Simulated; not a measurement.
`CCCCCCCC#N` + `C=CCCC` → `C=CCCCCCCCCCC` + `C#N`  (formal exchange of groups at a C–C bond)

Program: an electronic-structure code. Geometries: PBE0-D4/def2-TZVP. ΔE: electronic, gas phase. CCSD(T)/CBS is the MP2 limit (def2-TZVPP, def2-QZVPP) plus CCSD(T) − MP2 in def2-TZVPP, frozen cores. This one scheme is used for every species. Functionals use def2-TZVPP. Each species was taken in one conformer, which may not be the lowest.

CCSD(T)/CBS gives +41.0 kJ/mol.

Q: Another level gave +44.6 kJ/mol. Which?
A. HF/def2-TZVPP
B. SCS-MP2/def2-TZVPP
C. BHLYP/def2-TZVPP
D. r2SCANh-D4/def2-TZVPP

A: B. SCS-MP2/def2-TZVPP 44.6, BHLYP 71.3, HF/def2-TZVPP 80.9, r2SCANh-D4 52.0 kJ/mol.

Largest T1 diagnostic among the species: 0.014.

Leaving LDA and LC-ωPBE aside and taking each functional with its dispersion term where it has one, the values, not all of them listed here, spread over 17.3 kJ/mol, from ωB97M-V to B2PLYP. LDA lies −20.0 kJ/mol from PBE without D4. At CCSD(T), def2-SVP lies −4.5 kJ/mol from the extrapolated value and def2-TZVPP −0.9 kJ/mol. From BLYP to BHLYP (50 % exact exchange), in def2-TZVPP and without D4, ΔE moves by −7.0 kJ/mol.

CCSD(T)/CBS has its own doubt, a few kJ/mol and more with outer-core shells, so smaller differences from it don't rank the levels.

Wall times of runs on species here (3 to 36 atoms): CCSD(T)/def2-QZVPP single point, 3.6 s on 2 threads; PBE0-D4/def2-TZVP relaxation (4 runs), 1.3 to 48 s each on 2 to 11 threads, plus one NVIDIA H100 GPU for 3 of the runs. The processor was AMD EPYC 7R13 (where recorded). Some hosts and some GPUs were shared, so the times are rough. The program was a development build.
